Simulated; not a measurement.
Basis-set extrapolation for CH8Al2OSi (PBE0-D4/def2-TZVP geometry, frozen core). Multiplicity 1, RHF reference.

|  | def2-TZVPP | def2-QZVPP |
| --- | --- | --- |
| HF | -890.245979 | -890.275804 |
| MP2 correlation | -0.699947 | -0.750902 |
| CCSD(T) correlation | -0.787058 | not run |

Energies in hartree. Use E(X) = E(∞) + A·exp(−7.88·√X) for Hartree–Fock and E(X) = E(∞) + B·X^(−2.97) for correlation, with X = 3 and 4, and add CCSD(T) minus MP2 of the smaller set to the MP2 limit.

Problem. What is the CCSD(T) energy at the basis-set limit?

Solution. HF limit: -890.275804 + (-0.029825) × 0.13774 = -890.27991. MP2 limit: -0.750902 + (-0.050955) × 0.74074 = -0.78865. Higher-order term: -0.787058 − (-0.699947) = -0.08711. Total: -891.15567 hartree, 322.0 kJ/mol below CCSD(T)/def2-TZVPP.

Wall-clock time of a run on this molecule: PBE0-D4/def2-TZVP vibrational analysis, 3.3 min. It ran on 4 threads (processor not recorded). Development build of the program.
